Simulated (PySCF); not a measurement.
Cost against size for one kind of job: PBE0-D3(BJ)/def2-SVP geometry optimisation, gas phase, def2 core potentials past Kr (PySCF); work: geometry optimisation from a GFN2-xTB start shaken at random. Hardware: an Arm Neoverse V1 with one thread, shared host. Times come from a shared host and carry two figures at best. Peak memory is the resident size of the whole Python process, interpreter and libraries included.

```csv
species (SMILES),atoms,electrons,basis functions,SCF cycles,gradient evaluations,wall time,peak memory
[H][Nb]([H])([H])[H] (doublet state),5,45,51,64,6,15 s,0.24 GiB
[SH][GeH3],6,52,70,23,4,5.8 s,0.31 GiB
[F][GeH2][PH2],7,60,84,61,10,?,?
[F][Nb]([F])([F])=[Se],5,102,105,105,14,?,?
[CH3][Sn]([CH3])([CH3])[Cl],14,94,131,66,11,1.7 min,0.57 GiB
```

Estimate the withheld figures.

`[F][GeH2][PH2]`: 23 s, 0.36 GiB; `[F][Nb]([F])([F])=[Se]`: 86 s, 0.40 GiB.

With all rows, how does the wall time grow with the number of basis functions N?

A straight line through log(time) against log(N) has slope 2.7 between N = 51 and 131, and the rows scatter about it by a factor of about 2.3 (standard error of the fit). This is a fit to these rows, whose iteration counts differ, not the method's formal scaling.

Which species took longest, and how many times the shortest run?

`[CH3][Sn]([CH3])([CH3])[Cl]`, at 1.7 min: about 18 times the shortest (5.8 s).
